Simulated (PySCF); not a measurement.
Isomers of C6H10O2, one GFN2-xTB conformer each. Single-point energies are computed at PBE0/pcSseg-1 (PySCF, gas phase, no added dispersion term), electronic only.

Problem. Rank them by PBE0/pcSseg-1 energy, lowest first (kcal/mol).
A. `[CH:1]#[C:2][CH2:3][CH2:4][O:5][CH2:6][O:7][CH3:8]` with C2–C3–C4–O5 73°, C3–C4–O5–C6 -178°, C4–O5–C6–O7 -67°, O5–C6–O7–C8 -67°
B. `[CH3:1][O:2][C@@H:3]1[CH2:4][CH2:5][C@@H:6]2[O:7][C@H:8]12` with C1–O2–C3–C4 -176°, O2–C3–C4–C5 -153°, C3–C4–C5–C6 28°, C4–C5–C6–O7 46°, C5–C6–O7–C8 -98°
C. `[CH2:1]=[C:2]([CH2:3][CH3:4])[C:5](=[O:6])[O:7][CH3:8]` with C1–C2–C3–C4 -105°, C1–C2–C5–O6 9°, C2–C5–O7–C8 180°
D. `[CH2:1]=[CH:2][O:3][C:4](=[O:5])[CH2:6][CH2:7][CH3:8]` with C1–C2–O3–C4 180°, C2–O3–C4–O5 0°, O3–C4–C6–C7 180°, C4–C6–C7–C8 180°
E. `[CH3:1][CH2:2][CH2:3][C:4](=[O:5])[C:6]([CH3:7])=[O:8]` with C1–C2–C3–C4 178°, C2–C3–C4–O5 -1°, C3–C4–C6–C7 -175°
F. `[CH2:1]=[C:2]([CH3:3])[O:4][C:5](=[CH2:6])[O:7][CH3:8]` with C1–C2–O4–C5 -24°, C2–O4–C5–C6 138°, O4–C5–O7–C8 -177°
G. `[CH3:1][CH2:2]/[CH:3]=[C:4](\[CH3:5])[C:6](=[O:7])[OH:8]` with C1–C2–C3–C4 113°, C3–C4–C6–O7 178°, C4–C6–O8–H 180° (trans-2-methyl-2-pentenoic acid)
H. `[CH3:1][CH:2]([CH3:3])[C@@H:4]1[CH2:5][O:6][C:7]1=[O:8]` with C1–C2–C4–C5 166° (alpha-isopropyl-beta-propiolactone)

Solution. G (0.0), H (8.1), E (8.8), D (12.0), C (12.1), B (40.4), F (48.1), A (71.4).

As drawn, the lowest has a C=O bond, an O–H bond and a C(=O)–O unit, which the highest lacks; the highest has a C≡C bond, which the lowest lacks. Neighbours under 2.5 kcal/mol apart (CC(C)[C@@H]1COC1=O and CCCC(=O)C(C)=O; C=COC(=O)CCC and C=C(CC)C(=O)OC) can change places with a better method, another conformer or zero-point energy. GFN2-xTB itself gives, in the same order: 3.4, 0.0, 16.6, 8.6, 10.1, 13.1, 29.6, 51.0. GFN2-xTB puts CC(C)[C@@H]1COC1=O lowest instead; measured from each level's own lowest isomer, the values differ by up to 27.3 kcal/mol (CO[C@@H]1CC[C@@H]2O[C@@H]21: 13.1 against 40.4).

Problem. Which frontier levels, dipoles and rotational constants go with these structures?

Solution. 
```json
{"SMILES": "CC/C=C(\\C)C(=O)O", "HOMO (eV, PBE0/pcSseg-1)": "-7.49", "LUMO (eV)": "-1.10", "dipole (D)": "2.50", "A, B, C (MHz)": "3779, 1161, 951.7"}
{"SMILES": "CC(C)[C@@H]1COC1=O", "HOMO (eV, PBE0/pcSseg-1)": "-7.96", "LUMO (eV)": "0.20", "dipole (D)": "4.27", "A, B, C (MHz)": "3276, 1681, 1184"}
{"SMILES": "CCCC(=O)C(C)=O", "HOMO (eV, PBE0/pcSseg-1)": "-7.11", "LUMO (eV)": "-2.36", "dipole (D)": "0.35", "A, B, C (MHz)": "4512, 1058, 875.9"}
{"SMILES": "C=COC(=O)CCC", "HOMO (eV, PBE0/pcSseg-1)": "-7.41", "LUMO (eV)": "-0.32", "dipole (D)": "1.60", "A, B, C (MHz)": "7164, 845.0, 766.6"}
{"SMILES": "C=C(CC)C(=O)OC", "HOMO (eV, PBE0/pcSseg-1)": "-7.73", "LUMO (eV)": "-1.13", "dipole (D)": "1.89", "A, B, C (MHz)": "2845, 1677, 1166"}
{"SMILES": "CO[C@@H]1CC[C@@H]2O[C@@H]21", "HOMO (eV, PBE0/pcSseg-1)": "-7.16", "LUMO (eV)": "1.42", "dipole (D)": "2.58", "A, B, C (MHz)": "4186, 1646, 1344"}
{"SMILES": "C=C(C)OC(=C)OC", "HOMO (eV, PBE0/pcSseg-1)": "-6.47", "LUMO (eV)": "0.63", "dipole (D)": "1.44", "A, B, C (MHz)": "3842, 1334, 1149"}
{"SMILES": "C#CCCOCOC", "HOMO (eV, PBE0/pcSseg-1)": "-7.68", "LUMO (eV)": "1.12", "dipole (D)": "0.85", "A, B, C (MHz)": "6003, 860.0, 817.3"}
```

Time and hardware: 8 timed runs behind this (PBE0/pcSseg-1 NMR shielding; inputs of 18 atoms) took 24 to 52 s of wall time each (median 35 s), on one thread of various Arm Neoverse and Intel Xeon processors. The hosts were shared, so the times are rough.
